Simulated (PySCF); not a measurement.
Spectrum to structure. Computed with TDDFT PBE0/def2-SVPD, vertical, gas phase, core orbitals frozen in the response in PySCF 2.14.0, density-fitted response routines. Geometries: PBE0-D3(BJ)/def2-SVP, one conformer each. Relativistic effects are left out although some hold elements past zinc.

| state | E (eV) | f | main configurations (H = HOMO, L = LUMO) |
| --- | --- | --- | --- |
| S1 | 7.60 | 0.044 | H→L (91%) |
| S2 | 7.91 | 0.0068 | H-2→L (90%) |
| S3 | 7.95 | 0.017 | H→L+1 (95%) |
| S4 | 8.09 | 0.033 | H-1→L (95%) |
| S5 | 8.21 | 0.014 | H-3→L (96%) |
| S6 | 8.41 | 0.0080 | H-1→L+1 (85%), H→L+2 (11%) |
| S7 | 8.48 | 0.153 | H→L+2 (79%), H-1→L+1 (12%) |
| S8 | 8.49 | 0.021 | H-2→L+1 (90%) |
| S9 | 8.56 | 0.017 | H-3→L+1 (89%) |
| S10 | 8.86 | 0.052 | H-1→L+2 (43%), H-4→L (39%) |

Triplets computed (Tamm–Dancoff): 7.09, 7.39, 7.58, 7.74 eV.

Question: Which structure fits? All have the formula CH7FGeSi.
A. `FC[SiH2][GeH3]`
B. `C[Si@H](F)[GeH3]`
C. `F[SiH2][CH2][GeH3]`
D. `F[C@@H]([SiH3])[GeH3]`

Answer: C. Its S1, at 7.60 eV, is the highest among the candidates; the nearest of the others has S1 at 7.03 eV. S1 is HOMO→LUMO (91%). Löwdin shares by element: HOMO carbon 32%, germanium 17%, silicon 16%, hydrogen 14% or more (atoms not listed hold the other 21%); LUMO germanium 25%, silicon 23%, hydrogen 10% or more, carbon 9% (atoms not listed hold the other 33%). At the same level the other candidates give, for their lowest levels:
- `C[Si@H](F)[GeH3]`: 6.63 eV (f 0.022); 7.16 eV (f 0.041); 7.35 eV (f 0.106); 7.68 eV (f 0.016); 7.89 eV (f 0.221); T1 5.85 eV; HOMO -8.09, LUMO -0.15 eV
- `FC[SiH2][GeH3]`: 7.00 eV (f 0.135); 7.16 eV (f 0.109); 7.36 eV (f 0.015); 7.47 eV (f 0.005); 7.68 eV (f 0.002); T1 6.27 eV; HOMO -8.19, LUMO -0.14 eV
- `F[C@@H]([SiH3])[GeH3]`: 7.03 eV (f 0.055); 7.25 eV (f 0.000); 7.65 eV (f 0.269); 7.82 eV (f 0.005); 7.86 eV (f 0.007); T1 6.47 eV; HOMO -8.26, LUMO 0.07 eV

The values belong to the conformer `[F:1][SiH2:2][CH2:3][GeH3:4]`: F1–Si2–C3–Ge4 179°.

Run times: 4 timed runs behind this (TDDFT PBE0/def2-SVPD; inputs of 11 atoms) took 54 s to 1.8 min of wall time each, on one thread (processor not recorded).
